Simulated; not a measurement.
`[BH2][GaH][CH2]CF` + `CCO` → `[BH2][GaH][OH]` + `CCCCF`  (formal exchange of groups at a Ga–C bond)

Calculated with an electronic-structure code (gas phase, PBE0-D4/def2-TZVP geometries, no zero-point term in ΔE). CCSD(T)/CBS adds triple-zeta CCSD(T) − MP2 to the extrapolated MP2 energy (def2 sets, frozen cores). Functionals use def2-TZVPP. For Ga outer-core shells are correlated without core-valence functions, which leaves a few kJ/mol of doubt a bond. Scalar relativity is left out up to krypton. Each species was taken in one conformer, which may not be the lowest.

Q: Is it downhill or uphill in electronic energy at CCSD(T)/CBS, and by how much? (Estimate.)

A: the program gave: Downhill: ΔE = -118.6 kJ/mol.

Q: What do these levels give: PBE0-D4, HF/def2-TZVPP, CCSD/def2-TZVPP, HF/def2-QZVPP, MP2/def2-QZVPP, HF/CBS(def2)? (Best estimate.)

A: The calculation gave: PBE0-D4 -111.8, HF/def2-TZVPP -126.1, CCSD/def2-TZVPP -118.7, HF/def2-QZVPP -128.1, MP2/def2-QZVPP -124.6, HF/CBS(def2) -128.4 kJ/mol.

Largest T1 diagnostic among the species: 0.015.

Wall times of runs on species here (7 to 14 atoms): PBE0-D4/def2-TZVPP single point (4 runs), 1.9 to 4.3 s each; CCSD(T)/def2-TZVPP single point (4 runs), 30 s to 6.6 min each. They ran on 2 to 4 threads of Arm Neoverse V1 or Arm Neoverse V2 (where recorded). Some hosts were shared, so the times are rough. The program was a development build.
